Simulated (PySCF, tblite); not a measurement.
Isomers of C5H9Cl3Si, one GFN2-xTB conformer each. Single-point energies are computed at PBE0/pcSseg-1 (PySCF, gas phase, no added dispersion term), electronic only.

**Question.** Rank them by PBE0/pcSseg-1 energy, lowest first (kcal/mol).
A. `[CH3:1]/[C:2](=[C:3](\[SiH3:4])[CH2:5][Cl:6])[CH:7]([Cl:8])[Cl:9]` with C2–C3–C5–Cl6 75°, C1–C2–C7–Cl8 -77°
B. `[CH3:1]/[C:2]([SiH3:3])=[C:4](/[Cl:5])[CH2:6][CH:7]([Cl:8])[Cl:9]` with C2–C4–C6–C7 111°, C4–C6–C7–Cl8 -62°
C. `[Cl:1][CH2:2][C@@H:3]([Cl:4])[C@H:5]([Cl:6])[C@H:7]1[CH2:8][SiH2:9]1` with Cl1–C2–C3–Cl4 170°, C2–C3–C5–Cl6 -59°, C3–C5–C7–C8 -163°
D. `[Cl:1][CH:2]([Cl:3])[Si@H:4]([Cl:5])[CH2:6][CH:7]1[CH2:8][CH2:9]1` with Cl1–C2–Si4–Cl5 -171°, C2–Si4–C6–C7 -177°, Si4–C6–C7–C8 154°

**Answer.** D (0.0), B (35.0), A (38.4), C (38.8).

Neighbours under 2.5 kcal/mol apart (C/C(=C(\[SiH3])CCl)C(Cl)Cl and ClC[C@@H](Cl)[C@H](Cl)[C@H]1C[SiH2]1) can change places with a better method, another conformer or zero-point energy. GFN2-xTB itself gives, in the same order: 0.0, 14.0, 18.9, 33.5. Both levels put the same isomer lowest; measured from each level's own lowest isomer, the values differ by up to 21.0 kcal/mol (C/C([SiH3])=C(/Cl)CC(Cl)Cl: 14.0 against 35.0).

**Question.** Which frontier levels, dipoles and rotational constants go with these structures?

**Answer.** 
```csv
SMILES,"HOMO (eV, PBE0/pcSseg-1)",LUMO (eV),dipole (D),"A, B, C (MHz)"
ClC(Cl)[Si@H](Cl)CC1CC1,-7.90,-0.25,1.60,"991.4, 529.4, 427.3"
C/C([SiH3])=C(/Cl)CC(Cl)Cl,-7.39,-0.98,1.65,"1418, 463.1, 410.3"
C/C(=C(\[SiH3])CCl)C(Cl)Cl,-7.77,-1.67,2.25,"964.8, 562.1, 471.0"
ClC[C@@H](Cl)[C@H](Cl)[C@H]1C[SiH2]1,-7.35,-0.33,2.34,"911.2, 571.2, 506.4"
```

**Question.** What happens when harmonic zero-point energies from GFN2-xTB frequencies are added?

**Answer.** 
```csv
SMILES,ZPE (kcal/mol),electronic (kcal/mol),with ZPE (kcal/mol)
ClC(Cl)[Si@H](Cl)CC1CC1,79.7,0.0,0.0
C/C([SiH3])=C(/Cl)CC(Cl)Cl,75.6,35.0,30.8
C/C(=C(\[SiH3])CCl)C(Cl)Cl,75.5,38.4,34.2
ClC[C@@H](Cl)[C@H](Cl)[C@H]1C[SiH2]1,77.9,38.8,37.0
```

The zero-point energies span 4.2 kcal/mol. The order is unchanged.

Wall time of the runs with 18 atoms in the input: PBE0/pcSseg-1 NMR shielding in PySCF (4 runs), 48 s to 1.7 min each. They ran on one thread of Arm Neoverse N1 or Arm Neoverse V2. The times give a sense of scale. The hosts were shared, so the times are rough.
